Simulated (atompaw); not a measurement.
## Logarithmic derivatives: Ho, PAW (atompaw)

- Element: Ho
- Generator: atompaw 4.2.0.5
- Type: PAW
- Functional: PBE
- Relativity: scalar-relativistic
- Frozen core: [Xe]
- Valence charge: 13
- Reference configuration: 4f11 5d0 6s2 6p0
- Partial waves: 6s (bound): rc 3.00 bohr; 6s channel at 2.85 Ry: rc 2.65 bohr; 6p (bound, empty): rc 3.00 bohr; 6p channel at 0.35 Ry: rc 3.00 bohr; 5d (bound, empty): rc 3.00 bohr; 5d channel at 0.8 Ry: rc 2.90 bohr; 4f (bound): rc 1.15 bohr; 4f channel at 0.3 Ry: rc 1.15 bohr
- Local potential: ultrasoft scheme with l = 4 at -0.5 Ry, radius 2.30 bohr
- Core correction: smooth core density matched at 1.55 bohr
- Augmentation charge: sinc compensation charge, radius 2.90 bohr; PAW radius 3.00 bohr; waves and projectors: custom rrkj gramschmidtortho

The phase is arctan(r·u′/u) with u = r·R(r), unwrapped; energies in Ry, scanned from -2 to 5 Ry. A pole is an energy at which the radial function vanishes at the test radius. The pseudo phase is shifted by a multiple of π to meet the all-electron one at the reference energy, and phase errors are pseudo minus all-electron; the curves can meet again beyond the range given. Levels narrower than the energy grid can be missing from the lists of poles.

| channel | radius (bohr) | reference energy (Ry) | poles, all-electron | poles, pseudo | unbroken range about the reference energy with phases within 0.05 rad | phase error 1 Ry above the reference energy (rad) |
| --- | --- | --- | --- | --- | --- | --- |
| s | 3.01 | -0.28 | 2.02 | -1.78, 2.02 | above -1.7 | +0.001 |
| p | 3.01 | -0.08 | -1.80, 3.30 | -1.71, 3.35 | above -1.6 | +0.001 |
| d | 3.01 | -0.08 | 0.64 | 0.64, 3.50 | below 2.0 | -0.000 |
| f | 3.01 | -0.23 | -0.20, 3.34 | -0.20, 3.30 | below 4.8 | -0.000 |

Note: ghost states, extra bound levels that the all-electron valence spectrum of the same l lacks: p at -24.6 eV, s at -24.6 eV. A true bound ghost makes a file unfit for plane-wave use.

Phases in the p channel:

| E (Ry) | all-electron | pseudo |
| --- | --- | --- |
| -2.00 | 0.164 | 1.041 |
| -1.76 | -1.613 | -1.479 |
| -1.52 | -1.730 | -1.714 |
| -1.28 | -1.782 | -1.777 |
| -1.04 | -1.821 | -1.820 |
| -0.80 | -1.861 | -1.860 |
| -0.56 | -1.907 | -1.907 |
| -0.32 | -1.966 | -1.966 |
| -0.08 | -2.049 | -2.049 |
| 0.16 | -2.178 | -2.178 |
| 0.40 | -2.400 | -2.400 |
| 0.64 | -2.813 | -2.812 |
| 0.88 | -3.434 | -3.434 |
| 1.12 | -3.946 | -3.944 |
| 1.36 | -4.229 | -4.227 |
| 1.60 | -4.387 | -4.385 |
| 1.84 | -4.484 | -4.481 |
| 2.08 | -4.549 | -4.546 |
| 2.32 | -4.597 | -4.594 |
| 2.56 | -4.633 | -4.630 |
| 2.80 | -4.663 | -4.660 |
| 3.04 | -4.689 | -4.685 |
| 3.28 | -4.711 | -4.707 |
| 3.52 | -4.731 | -4.727 |
| 3.76 | -4.750 | -4.745 |
| 4.00 | -4.769 | -4.764 |
| 4.24 | -4.788 | -4.783 |
| 4.48 | -4.809 | -4.803 |
| 4.72 | -4.831 | -4.825 |
| 4.96 | -4.856 | -4.850 |

Timing: the atompaw run behind this took 2.1 min of wall time on one thread (processor not recorded).
